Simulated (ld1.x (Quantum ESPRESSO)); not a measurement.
## Pseudopotential generation for cadmium: ultrasoft, PBEsol, scalar-relativistic.

```json
{"Element": "cadmium (Cd)", "Generator": "ld1.x (Quantum ESPRESSO) 7.5", "Type": "ultrasoft", "Functional": "PBEsol", "Relativity": "scalar-relativistic", "Frozen core": "[Ar] 3d10 4s2", "Valence charge": "18", "Reference configuration": "4p6 4d10 5s2 5p0", "Partial waves": "5s (bound): rcut 1.35, rcutus 1.85 bohr; 5s channel at 1.2 Ry: rcut 1.35, rcutus 1.85 bohr; 4p (bound): rcut 1.60, rcutus 1.90 bohr; 5p (bound, empty): rcut 1.60, rcutus 1.90 bohr; 4d (bound): rcut 1.20, rcutus 1.45 bohr; 4d channel at 0.2 Ry: rcut 1.20, rcutus 1.45 bohr", "Local potential": "all-electron potential smoothed inside 1.25 bohr (lloc = -1)", "Core correction": "Bessel-smoothed model core inside 0.95 bohr", "Augmentation charge": "PSQ, inside the norm-conserving radii"}
```

All-electron outer shells of the reference configuration (PBEsol, scalar-relativistic, ld1.x):

| shell | level (eV) | outermost node (bohr) | outermost maximum (bohr) |
| --- | --- | --- | --- |
| 3d | -393.64 | – | 0.27 |
| 4s | -105.81 | 0.43 | 0.79 |
| 4p | -66.89 | 0.43 | 0.84 |
| 4d | -11.73 | 0.42 | 0.98 |
| 5s | -5.70 | 1.07 | 2.32 |
| 5p | -1.14 | 1.20 | 3.29 |

Does this generation succeed?

No. ld1.x (Quantum ESPRESSO) 7.5 stopped with "chargeps: negative rho": the pseudo-density turned negative during the self-consistent test, most likely because a state had been found with a wrong node count and its wave set to zero before. Before that it printed "Warning: n=1, l=0 expected 0 nodes, found 1".

The run behind this lasted 0.58 s of wall time on one thread (processor not recorded).
